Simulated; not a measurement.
Starting geometry of a relaxation: H8Si4, drawn as [SiH2]1[SiH2][SiH2][SiH2]1.

```xyz
12

Si     1.4453     0.6349     0.0285
Si     0.6152    -1.3798    -0.4590
Si    -1.4453    -0.6349    -0.0285
Si    -0.6152     1.3798     0.4590
H      2.0355     1.2895    -1.1482
H      2.2873     0.6095     1.2333
H      0.7941    -1.7234    -1.8772
H      1.0459    -2.4034     0.5043
H     -2.2873    -0.6095    -1.2334
H     -2.0355    -1.2895     1.1482
H     -0.7941     1.7234     1.8773
H     -1.0459     2.4034    -0.5043
```
Charge 0, spin multiplicity 1.

Calculation: PBE-D3(BJ)/def2-TZVP, restricted as run.

After 4 energy evaluations the energy has fallen by 14.6 kcal/mol and the intended bonds are there. The end point (D4h): first-order saddle, 72i cm⁻¹. The lowest imaginary mode puckers the ring and moves mainly the hydrogens, all eight equally. The symmetry of the start probably held the run here.
Displaced along the imaginary mode, the structure relaxes by a further 1.64 kcal/mol and now the bonds are those of the previous point (now against before: another conformation, Si–Si–Si–Si torsions 27° against 0°). The end point (D2d): minimum.

Final geometry:
```xyz
12

Si     1.4522     0.7290    -0.2452
Si     0.6594    -1.4924    -0.1959
Si    -1.5102    -0.5724    -0.3036
Si    -0.6014     1.3356     0.7448
H      1.4792     1.2132    -1.6639
H      2.7457     1.0847     0.4194
H      1.1135    -2.4796    -1.2259
H      0.8854    -2.0680     1.1700
H     -1.8381    -0.2442    -1.7294
H     -2.6684    -1.2938     0.3127
H     -0.5264     1.0990     2.2235
H     -1.1908     2.6888     0.4935
```

Bonds are judged by distance (1.2 times the sum of covalent radii, 1.32 for bridging hydrogen, 1.5 where pieces are held stiffly; atoms across a flat four-ring of two O, N, S or halogen bridges, and doubly bridged s-block atoms, are not joined).
